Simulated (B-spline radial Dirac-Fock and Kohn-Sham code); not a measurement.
# Fm³⁺: non-radiative channels of the 2p1/2 vacancy

System: Fm³⁺ in the configuration [Rn] 5f11.

Input of the calculation (task.json; shells as n, l, electrons):

```json
{"items": [{
  "Z": 100,
  "q": 3,
  "cfg": [[1, 0, 2], [2, 0, 2], [2, 1, 6], [3, 0, 2], [3, 1, 6], [3, 2, 10], [4, 0, 2], [4, 1, 6], [4, 2, 10], [4, 3, 14], [5, 0, 2], [5, 1, 6], [5, 2, 10], [5, 3, 11], [6, 0, 2], [6, 1, 6]],
  "A": 257,
  "rrms": 5.8852,
  "do": ["binding", "quiet", "decay"],
  "holes": ["K", "L1", "L2", "L3", "M1", "M2", "M3", "M4", "M5", "N1", "N2", "N3", "N4", "N5", "N6", "N7"]
}]}
```

Launch: `python xray_run.py task.json out`

These are calculated numbers from an atomic code on a B-spline grid; the model is one-electron (LDA, Dirac) transition rates at Dirac-Fock energies. Kinetic energies are configuration averages from the vacuum level; the two-hole energies are estimated from single-hole states.

| transition | kinetic energy (eV) | width (meV) | share (%) |
| --- | --- | --- | --- |
| L2-L3M3 | 190.9 | 218 | 3.7 |
| L2-L3M4 | 826.9 | 1300 | 22.3 |
| L2-L3M5 | 1101.5 | 279 | 4.8 |
| L2-L3N2 | 3912.1 | 271 | 4.7 |
| L2-L3N3 | 4297.3 | 48.9 | 0.8 |
| L2-L3N4 | 4607.2 | 269 | 4.6 |
| L2-L3N5 | 4677.8 | 60.9 | 1.0 |
| L2-L3O2 | 5333.8 | 64.7 | 1.1 |
| L2-L3O4 | 5558.5 | 57.2 | 1.0 |
| L2-M1M2 | 12508.9 | 166 | 2.8 |
| L2-M2M2 | 12913.0 | 162 | 2.8 |
| L2-M2M3 | 14303.7 | 368 | 6.3 |
| L2-M2M4 | 14964.1 | 157 | 2.7 |
| L2-M2M5 | 15213.9 | 215 | 3.7 |
| L2-M3M4 | 16332.5 | 176 | 3.0 |
| L2-M4M4 | 16980.5 | 118 | 2.0 |
| L2-M4M5 | 17241.5 | 472 | 8.1 |
| L2-M2N2 | 18005.3 | 72.7 | 1.2 |
| L2-M2N3 | 18383.5 | 97.2 | 1.7 |
| L2-M2N5 | 18763.0 | 56.6 | 1.0 |
| L2-M3N2 | 19373.0 | 64.2 | 1.1 |
| L2-M4N4 | 20727.0 | 51.2 | 0.9 |
| L2-M4N5 | 20793.1 | 113 | 1.9 |
| L2-M5N4 | 20985.5 | 82.9 | 1.4 |

Coster-Kronig rates are the weakest part of this model and often come out 1.5 to 2.5 times too large. The listed channels hold 85 % of the non-radiative rate. Summed by principal shells, of 5.83 eV in all: LMM 32.8 %, LLM 30.8 %, LMN 15.0 %, LLN 12.1 %, LMO 3.4 %, LLO 2.7 %.
